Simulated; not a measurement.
Am4+, configuration [Rn] 5f5.

Calculated with a radial shooting solver on a logarithmic mesh with Libxc functionals: Dirac Kohn-Sham, BLYP, spin-unpolarised, spherical densities, finite nucleus; open shells fill j = l - 1/2 first; Fermi nuclear charge, rms radius 5.9048 fm.

Energy parts (hartree):
part                       energy
total                 -30494.7003
kinetic                37961.0184
electron-nucleus      -79127.0863
Hartree                11179.3823
exchange-correlation    -508.0146

Orbitals (lengths in bohr, moments of r in powers of bohr; r(90%) holds 90 % of the orbital's charge):
| orbital | occ. | eigenvalue (hartree) | r(90%) | <r^2> | <r> |
|---|---|---|---|---|---|
| 1s1/2 | 2 | -4598.471 | 0.0242 | 0.0002391 | 0.01302 |
| 2s1/2 | 2 | -870.7668 | 0.0853 | 0.003502 | 0.05379 |
| 2p1/2 | 2 | -841.7453 | 0.0737 | 0.002391 | 0.04333 |
| 2p3/2 | 4 | -676.5549 | 0.0878 | 0.003552 | 0.05397 |
| 3s1/2 | 2 | -223.2607 | 0.207 | 0.02267 | 0.1402 |
| 3p1/2 | 2 | -209.7900 | 0.199 | 0.02027 | 0.1314 |
| 3p3/2 | 4 | -171.4099 | 0.226 | 0.02635 | 0.1505 |
| 3d3/2 | 4 | -149.8998 | 0.201 | 0.01969 | 0.1295 |
| 3d5/2 | 6 | -142.2534 | 0.209 | 0.02130 | 0.1351 |
| 4s1/2 | 2 | -59.10446 | 0.435 | 0.1044 | 0.3039 |
| 4p1/2 | 2 | -52.92513 | 0.437 | 0.1036 | 0.3015 |
| 4p3/2 | 4 | -42.75494 | 0.489 | 0.1304 | 0.3388 |
| 4d3/2 | 4 | -32.87904 | 0.495 | 0.1287 | 0.3342 |
| 4d5/2 | 6 | -31.02812 | 0.510 | 0.1370 | 0.3451 |
| 4f5/2 | 6 | -18.02908 | 0.512 | 0.1282 | 0.3313 |
| 4f7/2 | 8 | -17.53336 | 0.519 | 0.1322 | 0.3366 |
| 5s1/2 | 2 | -14.51688 | 0.884 | 0.4390 | 0.6265 |
| 5p1/2 | 2 | -12.04736 | 0.922 | 0.4726 | 0.6487 |
| 5p3/2 | 4 | -9.53710 | 1.03 | 0.5944 | 0.7278 |
| 5d3/2 | 4 | -5.89675 | 1.17 | 0.7361 | 0.8054 |
| 5d5/2 | 6 | -5.52032 | 1.21 | 0.7867 | 0.8326 |
| 6s1/2 | 2 | -3.35425 | 1.91 | 2.044 | 1.354 |
| 6p1/2 | 2 | -2.60243 | 2.13 | 2.482 | 1.490 |
| 6p3/2 | 4 | -2.15474 | 2.42 | 3.216 | 1.697 |
| 5f5/2 | 5 | -1.63843 | 1.85 | 1.660 | 1.180 |
| 5f7/2 | 0 | -1.58803 | 1.89 | 1.737 | 1.207 |
| 6d3/2 | 0 | -1.26761 | 3.23 | 5.544 | 2.220 |
| 6d5/2 | 0 | -1.22449 | 3.33 | 5.918 | 2.295 |
| 7s1/2 | 0 | -1.18096 | 4.08 | 9.475 | 2.928 |

The highest occupied level is 5f5/2 at -44.584 eV. The density falls to 0.001 e/bohr^3 at r = 3.35 bohr.

Time and hardware: the calculation behind this took 0.26 s of wall time on one thread (processor not recorded).
